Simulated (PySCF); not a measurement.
Someone meant to run CCSD/STO-3G run with PySCF on C5H7O, doublet, at a GFN2-xTB geometry.

Input for PySCF:
```python
from pyscf import gto, scf, cc

mol = gto.Mole()
mol.atom = '''
O     0.86621014    1.85237695    0.41932361
C     0.38773803    0.78407659    0.14767026
C     1.13031082   -0.53613109    0.11823589
C     0.10007293   -1.55394979   -0.15458499
C    -1.26070984   -0.97661338   -0.25052557
C    -1.05781867    0.53986589   -0.23544941
H     1,66128402   -0.68928119    1.06737361
H     1.91559679   -0.49273990   -0.64885048
H     0.29771513   -2.60671782   -0.19899775
H    -1.88455267   -1.29697329    0.59621214
H    -1.78395604   -1.31528364   -1.15171294
H    -1.21184967    0.97718791   -1.22415264
H    -1.72147821    1.06130286    0.45346232
'''
mol.basis = 'sto-3g'
mol.spin = 1
mol.verbose = 4
mol.build()

mf = scf.UHF(mol)
mf.kernel()

mycc = cc.CCSD(mf)
mycc.kernel()
print('E(CCSD) = %.10f' % mycc.e_tot)
```

The log (banner, timings and long lists left out):

```
PySCF version 2.14.0

[INPUT] verbose = 4
[INPUT] num. atoms = 13
[INPUT] num. electrons = 45
[INPUT] charge = 0
[INPUT] spin (= nelec alpha-beta = 2S) = 1
[INPUT] symmetry False subgroup None
[INPUT] Mole.unit = angstrom
[INPUT] Symbol           X                Y                Z      unit          X                Y                Z       unit  Magmom
[...]
nuclear repulsion = 216.093672504956
number of shells = 25
number of NR pGTOs = 111
number of NR cGTOs = 37
basis = sto-3g
ecp = {}

******** <class 'pyscf.scf.uhf.UHF'> ********
method = UHF
initial guess = minao
damping factor = 0
level_shift factor = 0
DIIS = <class 'pyscf.scf.diis.CDIIS'>
diis_start_cycle = 1
diis_space = 8
diis_damp = 0
SCF conv_tol = 1e-09
SCF conv_tol_grad = None
SCF max_cycles = 50
direct_scf = True
direct_scf_tol = 1e-13
number electrons alpha = 23  beta = 22
Set gradient conv threshold to 3.16228e-05
init E= -265.95076713427

cycle= 1 E= -264.521316173467  delta_E= 1.43  |g|= 0.476  |ddm|= 3.27
cycle= 2 E= -264.639541373808  delta_E= -0.118  |g|= 0.366  |ddm|= 1.07
cycle= 3 E= -264.709751077726  delta_E= -0.0702  |g|= 0.0412  |ddm|= 0.421
cycle= 4 E= -264.712538493714  delta_E= -0.00279  |g|= 0.0137  |ddm|= 0.12
cycle= 5 E= -264.712830388865  delta_E= -0.000292  |g|= 0.00588  |ddm|= 0.0376
cycle= 6 E= -264.712875517875  delta_E= -4.51e-05  |g|= 0.00268  |ddm|= 0.0157
cycle= 7 E= -264.712882414788  delta_E= -6.9e-06  |g|= 0.000786  |ddm|= 0.00531
cycle= 8 E= -264.712883610394  delta_E= -1.2e-06  |g|= 0.000345  |ddm|= 0.00272
cycle= 9 E= -264.712883787466  delta_E= -1.77e-07  |g|= 0.000132  |ddm|= 0.0009
cycle= 10 E= -264.712883827532  delta_E= -4.01e-08  |g|= 2.86e-05  |ddm|= 0.000567
cycle= 11 E= -264.712883830107  delta_E= -2.58e-09  |g|= 1.22e-05  |ddm|= 0.000133
cycle= 12 E= -264.712883830668  delta_E= -5.61e-10  |g|= 6.5e-06  |ddm|= 5.66e-05
Extra cycle  E= -264.712883830762  delta_E= -9.42e-11  |g|= 4.29e-06  |ddm|= 1.59e-05
converged SCF energy = -264.712883830762  <S^2> = 0.75  2S+1 = 2

******** <class 'pyscf.cc.uccsd.UCCSD'> ********
CC2 = 0
CCSD nocc = (np.int64(23), np.int64(22)), nmo = (37, 37)
max_cycle = 50
direct = 0
conv_tol = 1e-07
conv_tol_normt = 1e-06
diis_space = 6
diis_start_cycle = 0
diis_start_energy_diff = 1e+09
Init t2, MP2 energy = -0.352582577781007
Init E_corr(UCCSD) = -0.352582577808739
cycle = 1  E_corr(UCCSD) = -0.395740231817317  dE = -0.043157654  norm(t1,t2) = 0.126052
cycle = 2  E_corr(UCCSD) = -0.416468060477034  dE = -0.0207278287  norm(t1,t2) = 0.0550429
cycle = 3  E_corr(UCCSD) = -0.428413488331808  dE = -0.0119454279  norm(t1,t2) = 0.0327168
cycle = 4  E_corr(UCCSD) = -0.432959519766483  dE = -0.00454603143  norm(t1,t2) = 0.0130918
cycle = 5  E_corr(UCCSD) = -0.43260728120477  dE = 0.000352238562  norm(t1,t2) = 0.00471932
cycle = 6  E_corr(UCCSD) = -0.432492771967953  dE = 0.000114509237  norm(t1,t2) = 0.00195327
cycle = 7  E_corr(UCCSD) = -0.432512299005505  dE = -1.95270376e-05  norm(t1,t2) = 0.000845541
cycle = 8  E_corr(UCCSD) = -0.432504829215592  dE = 7.46978991e-06  norm(t1,t2) = 0.000455489
cycle = 9  E_corr(UCCSD) = -0.432506107773941  dE = -1.27855835e-06  norm(t1,t2) = 0.000261405
cycle = 10  E_corr(UCCSD) = -0.432510764137954  dE = -4.65636401e-06  norm(t1,t2) = 0.000137928
cycle = 11  E_corr(UCCSD) = -0.43251363791483  dE = -2.87377688e-06  norm(t1,t2) = 6.02965e-05
cycle = 12  E_corr(UCCSD) = -0.432515773418215  dE = -2.13550339e-06  norm(t1,t2) = 3.54538e-05
cycle = 13  E_corr(UCCSD) = -0.432516298358401  dE = -5.24940186e-07  norm(t1,t2) = 2.30788e-05
cycle = 14  E_corr(UCCSD) = -0.432516184765671  dE = 1.1359273e-07  norm(t1,t2) = 1.33752e-05
cycle = 15  E_corr(UCCSD) = -0.432515608120233  dE = 5.76645437e-07  norm(t1,t2) = 6.37254e-06
cycle = 16  E_corr(UCCSD) = -0.432515358227351  dE = 2.49892882e-07  norm(t1,t2) = 2.70305e-06
cycle = 17  E_corr(UCCSD) = -0.432515181557747  dE = 1.76669604e-07  norm(t1,t2) = 1.38454e-06
cycle = 18  E_corr(UCCSD) = -0.432515144806507  dE = 3.67512401e-08  norm(t1,t2) = 6.89477e-07
UCCSD converged
E(UCCSD) = -265.1453989755686  E_corr = -0.4325151448065072
E(CCSD) = -265.1453989756
```

Task: Find the mistake and give the fix.

Result: A coordinate of atom 7 has a decimal comma. The run ends without an error, but with the wrong result: -265.14540 Eh against -265.27659 Eh for the correct input (82.3 kcal/mol). Signs: nuclear repulsion 216.09 Eh in place of 226.48 Eh; <S^2> 0.75 in place of 0.77. Mend: use a decimal point.
```diff
-H     1,66128402   -0.68928119    1.06737361
+    H     1.66128402   -0.68928119    1.06737361
```
